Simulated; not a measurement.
Consider the redistribution: `B[Si](Cl)(Cl)Cl` + `C[O][Zn][F]` → `CO[Si](Cl)(Cl)Cl` + `[BH2][Zn][F]`.

Program: an electronic-structure code. Geometries: PBE0-D4/def2-TZVP. ΔE: electronic, gas phase. CCSD(T)/CBS is the MP2 limit (def2-TZVPP, def2-QZVPP) plus CCSD(T) − MP2 in def2-TZVPP, frozen cores. Functionals use def2-TZVPP. Scalar relativity is left out up to krypton. One conformer a species, not always the lowest.

```tsv
level	ΔE (kJ/mol)
BHLYP-D4	-113.7
HF/def2-TZVPP	-105.5
```

**Question.** What does CCSD(T)/CBS give? (An estimate is asked.)

**Answer.** The calculation gave: -104.3 kJ/mol. The listed levels differ from it by -9.4, -1.2 kJ/mol.

Largest T1 diagnostic among the species: 0.017.

From PBE to PBE0 (25 % exact exchange), in def2-TZVPP and without D4, ΔE moves by −5.3 kJ/mol. At CCSD(T), def2-SVP lies +11.5 kJ/mol from the extrapolated value and def2-TZVPP −0.9 kJ/mol. Leaving LDA and LC-ωPBE aside and taking each functional with its dispersion term where it has one, the values, not all of them listed here, spread over 17.8 kJ/mol, from ωB97M-V to PBE-D4. LDA lies −12.7 kJ/mol from PBE without D4.

CCSD(T)/CBS has its own doubt, a few kJ/mol, so smaller differences from it don't rank the levels.

Wall times of runs on species here (5 to 9 atoms): LC-wPBE/def2-TZVPP single point (3 runs), 1.4 to 35 s each on 2 to 4 threads; CCSD(T)/def2-TZVPP single point (2 runs), 36 s to 4.5 min each on 4 threads. They ran on various Arm Neoverse and Intel Xeon processors (where recorded). Some hosts were shared, so the times are rough. The program was a development build.
